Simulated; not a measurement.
Results of a calculation; reference values are marked as such.
Isoelectronic series with 63 electrons, all held in the configuration [Kr] 4d10 4f14 5s2 5p1, which need not be the ground one along the series. Level of theory: scalar-relativistic Kohn-Sham, r2SCAN, spin-unpolarised, spherical densities, finite nucleus; meta-GGA in the generalised Kohn-Sham scheme; Fermi nuclear charge, rms radius of each element as measured or else 0.836 A^(1/3) + 0.57 fm (a radial shooting solver on a logarithmic mesh with Libxc functionals). Total energies (hartree) and orbital eigenvalues (hartree):

ion,E (hartree),5p,5s,4f
Ra25+,-24709.9953,-25.77902,-29.42304,-32.42879
Th27+,-26129.3645,-29.09026,-33.14626,-36.98088
U29+,-27599.8047,-32.58649,-37.09287,-41.79167
Pu31+,-29122.9902,-36.26844,-41.26804,-46.85967
Cm33+,-30701.1557,-40.13695,-45.67825,-52.18356
Cf35+,-32334.7870,-44.19323,-50.32792,-57.76252
Fm37+,-34026.2618,-48.43845,-55.22459,-63.59565
No39+,-35778.0865,-52.87392,-60.37661,-69.68218
Rf41+,-37591.8321,-57.50116,-65.79125,-76.02161
Sg43+,-39471.0733,-62.32162,-71.47979,-82.61326
Hs45+,-41418.4598,-67.33701,-77.45250,-89.45670
Cn49+,-45527.0577,-77.96006,-90.29144,-103.8979
Fl51+,-47696.9954,-83.57142,-97.18758,-111.4948
Lv53+,-49949.8025,-89.38535,-104.4226,-119.3421
Og55+,-52290.1801,-95.40404,-112.0140,-127.4396

Estimate the row of Ds47+.

Answer. E (hartree) -43434.8982; 5p -72.54931; 5s -83.71666; 4f -96.55187.

Cost: 16 timed runs behind this took 0.13 to 0.14 s of wall time each (median 0.13 s), on one thread (processor not recorded).
